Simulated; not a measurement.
Reactions of `[NH2][Sc]([OH])[F]`.

Program: an electronic-structure code. Geometries: PBE0-D4/def2-TZVP. ΔE: electronic, gas phase. CCSD(T)/CBS is the MP2 limit (def2-TZVPP, def2-QZVPP) plus CCSD(T) − MP2 in def2-TZVPP, frozen cores. This one scheme is used for every species. Functionals use def2-TZVPP. For Sc outer-core shells are correlated without core-valence functions, which leaves a few kJ/mol of doubt a bond. Scalar relativity is left out up to krypton. Each species was taken in one conformer, which may not be the lowest.

```csv
reaction,CCSD(T)/CBS(def2) (kJ/mol)
`[NH2][Sc]([OH])[F]` + `O[SiH3]` → `[NH2][Sc]([OH])[O][SiH3]` + H–F,18
`[NH2][Sc]([OH])[F]` + NH₃ → `[NH2][Sc]([NH2])[OH]` + H–F,?
`[NH2][Sc]([OH])[F]` + H₂O → `[NH2][Sc]([OH])[OH]` + H–F,?
`[NH2][Sc]([OH])[F]` + H₂O → `[OH][Sc]([OH])[F]` + NH₃,-68
`[NH2][Sc]([OH])[F]` + HCl → `[OH][Sc]([F])[Cl]` + NH₃,-116
`[NH2][Sc]([OH])[F]` + H–F → `[OH][Sc]([F])[F]` + NH₃,?
`[NH2][Sc]([OH])[F]` + CH₃OH → `C[O][Sc]([NH2])[OH]` + H–F,42
`[NH2][Sc]([OH])[F]` + HCl → `[NH2][Sc]([OH])[Cl]` + H–F,-3
`[NH2][Sc]([OH])[F]` + NH₃ → `[NH2][Sc]([NH2])[F]` + H₂O,73
```

Question: Fill in the missing values. (Best estimate.)

Answer: The calculation gave: `[NH2][Sc]([OH])[F]` + NH₃ → `[NH2][Sc]([NH2])[OH]` + H–F: +125.8 kJ/mol; `[NH2][Sc]([OH])[F]` + H₂O → `[NH2][Sc]([OH])[OH]` + H–F: +51.0 kJ/mol; `[NH2][Sc]([OH])[F]` + H–F → `[OH][Sc]([F])[F]` + NH₃: -115.9 kJ/mol.

Largest T1 diagnostic: 0.017, for `[OH][Sc]([F])[F]`.

Wall-clock times of runs on species here (2 to 11 atoms): PBE0-D4/def2-TZVPP single point (16 runs), 0.15 to 3.4 s each on 2 to 4 threads, plus one NVIDIA H100 GPU for 2 of the runs; PBE0-D4/def2-TZVP vibrational analysis (16 runs), 0.8 s to 2.5 min each on 2 to 4 threads, plus one NVIDIA H100 GPU for 2 of the runs. They ran on AMD EPYC 7R13 or Arm Neoverse V2 (where recorded). Some hosts and some GPUs were shared with other jobs. The program was a development build.
